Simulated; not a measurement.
`C=[CH][Ge]([F])([F])[F]` + H₂Se → `[F][Ge]([F])([F])[SeH]` + ethylene at 600 K and 1 bar (ligand exchange at a Ge–C bond).

Calculated with an electronic-structure code (gas phase, PBE0-D4/def2-TZVP geometries, no zero-point term in ΔE). CCSD(T)/CBS is the MP2 limit (def2-TZVPP, def2-QZVPP) plus CCSD(T) − MP2 in def2-TZVPP, frozen cores. This one scheme is used for every species. For Ge, Se outer-core shells are correlated without core-valence functions, which leaves a few kJ/mol of doubt a bond. Scalar relativity is left out up to krypton. Each species was taken in one conformer, which may not be the lowest.

```json
{"species": "`C=[CH][Ge]([F])([F])[F]`", "CCSD(T)/CBS energy (Eh)": "-2453.50292", "H − E (kJ/mol)": "193.2", "S (J/(mol·K))": "454.8"}
{"species": "H₂Se", "CCSD(T)/CBS energy (Eh)": "-2401.89790", "H − E (kJ/mol)": "57.0", "S (J/(mol·K))": "244.8"}
{"species": "`[F][Ge]([F])([F])[SeH]`", "CCSD(T)/CBS energy (Eh)": "-4776.93734", "H − E (kJ/mol)": "95.2", "S (J/(mol·K))": "443.8"}
{"species": "`C=C`", "CCSD(T)/CBS energy (Eh)": "-78.48111", "H − E (kJ/mol)": "161.6", "S (J/(mol·K))": "257.2"}
```

H − E and S are ideal-gas, rigid-rotor, harmonic terms from PBE0-D4/def2-TZVP, for one conformer and one mirror image of each species. 1 Eh = 2625.50 kJ/mol, R = 8.31446 J/(mol·K).

**Question.** By hand: ΔE, ΔH, ΔS and ΔG.

**Answer.** ΔE = (-4776.93734) + (-78.48111) − (-2453.50292) − (-2401.89790) = -0.01763 Eh = -46.3 kJ/mol. Δ(H − E) = 95.2 + 161.6 − 193.2 − 57.0 = 6.6, so ΔH = -39.7 kJ/mol. ΔS = 443.8 + 257.2 − 454.8 − 244.8 = 1.4 J/(mol·K). ΔG = -39.7 − 600 × (1.4)/1000 = -40.5 kJ/mol.

**Question.** By hand: the equilibrium constant, and the temperature at which ΔG would vanish if ΔH and ΔS stayed fixed.

**Answer.** log₁₀ K = −ΔG/(RT ln 10) = 3.5. ΔH and −TΔS have one sign here, so there is no such temperature. One of them is within its doubt of zero, so this could turn.

The number of gas molecules stays the same, so ΔS is small and ΔH decides. A doubt of 5 kJ/mol in ΔE shifts log₁₀ K by 0.4 here. Other conformers and mirror images would add mixing entropy, several J/(mol·K) or more a flexible species. These are equilibria of isolated gas molecules and say nothing of rates. Largest T1 diagnostic: 0.013 (customary marks: 0.02 for closed shells, 0.045 for open ones).

Wall times of runs on species here (3 to 9 atoms): PBE0-D4/def2-TZVPP single point (4 runs), 0.5 to 3 s each on 2 to 4 threads; CCSD(T)/def2-QZVPP single point (2 runs), 7 to 7.5 s each on 2 threads, plus one NVIDIA H100 GPU for one of the runs; PBE0-D4/def2-TZVP relaxation (4 runs), 2.9 to 27 s each on 2 to 4 threads; MP2/def2-QZVPP single point (2 runs), 18 to 20 s each on 4 threads; PBE0-D4/def2-TZVP vibrational analysis (4 runs), 4.5 s to 2.1 min each on 2 to 4 threads; CCSD(T)/def2-TZVPP single point (4 runs), 1.4 s to 3 min each on 2 to 4 threads. They ran on various AMD EPYC, Arm Neoverse and Intel Xeon processors. The hosts and some GPUs were shared with other jobs. The program was a development build.
